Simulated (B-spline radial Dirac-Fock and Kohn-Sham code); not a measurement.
**Diagram lines of Bk**

System: the free berkelium atom, [Rn] 5f9 7s2.

These are calculated numbers from a B-spline atomic structure program; the model is ΔSCF Dirac-Fock with Breit, self-energy and vacuum polarisation, finite nucleus, configuration average. A line energy is the difference of two single-hole energies; the list is a selection of electric-dipole transitions between resolved j subshells. No correlation.

| line | energy (eV) | wavelength (Å) | tabulated (eV) | difference (eV) |
| --- | --- | --- | --- | --- |
| K-P3 | 131528.5 | 0.094264 | – | – |
| K-P2 | 131516.0 | 0.094273 | – | – |
| K-O3 | 131299.0 | 0.094429 | – | – |
| K-O2 | 131221.6 | 0.094485 | – | – |
| Kβ2' (K-N3) | 130295.1 | 0.095156 | 130307.0 | -11.9 |
| Kβ2'' (K-N2) | 129981.3 | 0.095386 | 129998.0 | -16.7 |
| Kβ1 (K-M3) | 126564.5 | 0.097961 | 126580.0 | -15.5 |
| Kβ3 (K-M2) | 125402.0 | 0.098869 | 125418.0 | -16.0 |
| Kα1 (K-L3) | 112115.0 | 0.11059 | 112121.0 | -6.0 |
| Kα2 (K-L2) | 107179.0 | 0.11568 | 107185.0 | -6.0 |
| L1-P3 | 25245.5 | 0.49111 | – | – |
| L1-P2 | 25232.9 | 0.49136 | – | – |
| Lγ4 (L1-O3) | 25016.0 | 0.49562 | 25019.0 | -3.0 |
| L1-O2 | 24938.5 | 0.49716 | 24930.0 | +8.5 |
| L2-Q1 | 24369.4 | 0.50877 | – | – |
| L2-P1 | 24312.3 | 0.50996 | – | – |
| Lγ6 (L2-O4) | 24235.3 | 0.51159 | 24241.0 | -5.7 |
| Lγ3 (L1-N3) | 24012.0 | 0.51634 | 24007.0 | +5.0 |
| L2-O1 | 23965.5 | 0.51735 | – | – |
| Lγ2 (L1-N2) | 23698.2 | 0.52318 | 23698.0 | +0.2 |
| Lγ1 (L2-N4) | 23411.1 | 0.52960 | 23416.0 | -4.9 |
| Lγ5 (L2-N1) | 22615.5 | 0.54823 | 22623.0 | -7.5 |
| Lβ3 (L1-M3) | 20281.5 | 0.61132 | 20280.0 | +1.5 |
| Lβ1 (L2-M4) | 20015.4 | 0.61944 | 20018.0 | -2.6 |
| L3-Q1 | 19433.3 | 0.63800 | – | – |
| L3-P1 | 19376.3 | 0.63988 | – | – |
| Lβ5 (L3-O5) | 19310.9 | 0.64204 | – | – |
| L3-O4 | 19299.2 | 0.64243 | – | – |
| Lβ4 (L1-M2) | 19118.9 | 0.64849 | 19118.0 | +0.9 |
| Lβ7 (L3-O1) | 19029.4 | 0.65154 | 19036.0 | -6.6 |

The tabulated energies are for the element in its standard state (xraylib 4.2 line table). The largest relative deviation is 0.03 %.
